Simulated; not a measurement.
Values are calculated unless marked as measured or tabulated.
Species: Cr XX. Configuration: [He] 2s2 2p1. Code: a radial shooting solver on a logarithmic mesh with Libxc functionals. Model: scalar-relativistic Kohn-Sham, LDA (Slater exchange, Perdew-Wang correlation), spin-unpolarised, spherical densities, point nucleus.

Local quantities along the radius. ELF = 1/(1 + alpha^2) is the electron localisation function; alpha = (tau - tau_W)/tau_unif compares the Pauli kinetic energy density with that of the uniform gas. tau is taken from the large components.

```
   r/bohr * ELF (the largest magnitude, 1, reaches the edge; | marks zero)
 0.002797 |                                                      *
 0.003079 |                                                      *
 0.003389 |                                                      *
 0.003731 |                                                      *
 0.004107 |                                                      *
 0.004521 |                                                      *
 0.004976 |                                                      *
 0.005477 |                                                      *
 0.006078 |                                                      *
  0.00669 |                                                      *
 0.007364 |                                                      *
 0.008106 |                                                      *
 0.008923 |                                                      *
 0.009822 |                                                      *
  0.01081 |                                                      *
   0.0119 |                                                      *
   0.0131 |                                                      *
  0.01442 |                                                      *
  0.01587 |                                                      *
  0.01747 |                                                      *
  0.01923 |                                                      *
  0.02117 |                                                      *
   0.0233 |                                                      *
  0.02565 |                                                      *
  0.02824 |                                                      *
  0.03108 |                                                      *
  0.03421 |                                                      *
  0.03766 |                                                      *
  0.04146 |                                                      *
    0.046 |                                                      *
  0.05063 |                                                     *
  0.05574 |                                                     *
  0.06135 |                                                   *
  0.06753 |                                                *
  0.07434 |                                         *
  0.08183 |                              *
  0.09007 |                 *
  0.09915 |         *
   0.1091 |     *
   0.1201 |    *
   0.1322 |    *
   0.1456 |        *
   0.1602 |               *
   0.1764 |                          *
   0.1942 |                                     *
   0.2137 |                                            *
   0.2352 |                                               *
    0.259 |                                                 *
    0.285 |                                                  *
   0.3138 |                                                  *
   0.3482 |                                                  *
   0.3832 |                                                 *
   0.4218 |                                              *
   0.4643 |                                           *
   0.5111 |                                    *
   0.5626 |                         *
   0.6193 |             *
   0.6817 |     *
   0.7504 | *
    0.826 *
   0.9093 *
```

On this mesh the ELF has minima near r = 0.12 bohr, which separate the shells, and maxima near 0.31 (0.93).

The run behind this took 0.06 s on one thread of Arm Neoverse N1. The host was shared with other jobs, which can slow a run.
